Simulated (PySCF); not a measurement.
Substituent chemical shifts

Parent skeleton `[CH:1]1=[CH:2][CH2:3][GeH2:4][CH2:5]1`; one hydrogen on atom 3 is replaced by X. Hydrogens on one atom are averaged.

No solvent, one computed conformer, non-relativistic Hamiltonian. Shieldings: GIAO PBE0/pcSseg-1; geometry from PBE0-D3(BJ)/def2-SVP; PySCF 2.14.

Chemical shifts δ = σref − σ; TMS for ¹³C (σ = 184.41 ppm) and ¹H (σ = 31.27 ppm); ⁷³Ge (σ = 1330.28 ppm) vs GeMe4, all at this level.

Parent (X = H): C1 140.6, C2 140.6, C3 16.2, Ge4 -124.2, C5 16.2, H(C1) 6.09, H(C2) 6.09, H(C3) 1.72, H(Ge4) 4.29 ppm. Effects are Δδ = δ(X) − δ(H), positive for deshielding.

Question: Order these by the shift of H(C2), most shielded first.
A. X = NH2
B. X = F
C. X = OCH3
D. X = CH2OH

Answer: A (-0.23 ppm), D (-0.10 ppm), C (+0.20 ppm), B (+0.38 ppm).

Question: Order these by the shift of C1, most shielded first.
A. X = OCH3
B. X = N=CH2
C. X = CH=NH
D. X = F
E. X = NH2

Answer: E (-2.7 ppm), A (-0.7 ppm), B (+1.0 ppm), D (+3.8 ppm), C (+7.8 ppm).

Time and hardware: 10 timed runs behind this (PBE0/pcSseg-1 NMR shielding; inputs of 13 to 20 atoms) took 14 s to 1.8 min of wall time each (median 38 s), on one thread of various Arm Neoverse processors. The hosts were shared with other jobs.
